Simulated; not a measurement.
System: C3H5N, charge 0, singlet. C3H5N (SMILES [C-]#[N+]CC).
B3LYP-D3(BJ)/def2-TZVP minimum from the program:
```
C
H 1 1.0915
H 1 1.0915 2 107.51
N 1 1.4250 2 107.93 3 -116.18
C 4 1.1649 3 150.25 1 -177.39
C 1 1.5245 2 110.81 3 121.22
H 6 1.0897 1 110.68 2 60.22
H 6 1.0897 7 108.47 1 -121.61
H 6 1.0905 7 108.67 8 -117.97
```

Total energies in hartree. Radicals and triplets start from unrestricted determinants; spin-orbit coupling is neglected. Cores are frozen in correlated methods. No relativity. Where a partner has so few electrons that a lower coupled-cluster level is exact, that level stands in.

| species | HF/cc-pVTZ | CCSD(T)/cc-pVTZ | HF/cc-pVQZ | CCSD(T)/cc-pVQZ | CCSD(T)/cc-pVDZ | CCSDT(Q)/cc-pVDZ |
|---|---|---|---|---|---|---|
| 1: C3H5N (SMILES [N+](CC)#[C-]) | -170.99349 | -171.73120 | -171.00491 | -171.78089 | -171.55987 | -171.56222 |
| 2: C (triplet) | -37.69157 | -37.78076 | -37.69331 | -37.78654 | -37.76038 | -37.76071 |
| 3: N (quartet) | -54.40069 | -54.51471 | -54.40372 | -54.52482 | -54.47850 | -54.47866 |
| 4: H (doublet) | -0.49981 | -0.49981 | -0.49995 | -0.49995 | -0.49928 | -0.49928 |

Problem. Work out the enthalpy of formation at 298 K (by atomisation, with harmonic B3LYP-D3(BJ) thermal terms and the atoms' measured values of the G2/97 table; no spin-orbit terms) in kcal/mol: take Hartree-Fock from cc-pVQZ, extrapolate the CCSD(T) correlation energy as X^-3 (X = 3, 4), and add CCSDT(Q) - CCSD(T) in cc-pVDZ. The further terms named in the bracket sum to +1.47213 hartree. 1 hartree = 627.51 kcal/mol.

Solution. 
Species 1: correlation (64·(-0.77598) - 27·(-0.73771))/37 = -0.80391; step -0.00235; E1 = -171.00491 + (-0.80391) + (-0.00235) = -171.81117
Species 2: correlation (64·(-0.09323) - 27·(-0.08919))/37 = -0.09618; step -0.00033; E2 = -37.69331 + (-0.09618) + (-0.00033) = -37.78982
Species 3: correlation (64·(-0.12110) - 27·(-0.11402))/37 = -0.12627; step -0.00016; E3 = -54.40372 + (-0.12627) + (-0.00016) = -54.53015
Species 4: correlation (64·(0.00000) - 27·(0.00000))/37 = 0.00000; step +0.00000; E4 = -0.49995 + (0.00000) + (+0.00000) = -0.49995
+1·E1 -3·E2 -1·E3 -5·E4 +1.47213 = 0.06032 hartree = 37.9 kcal/mol. Measured: 33.9 kcal/mol, 141.7 kJ/mol (CRC Handbook, as tabulated in the package chemicals); atomic spin-orbit terms, which the calculations lack, would raise the computed values. The composite differs from it by +4.0 kcal/mol; core, relativistic and spin-orbit terms are not in it. Core correlation strengthens the bonds and would lower the computed value, so its omission probably accounts for much of the gap. The tabulated value was not checked at its source.
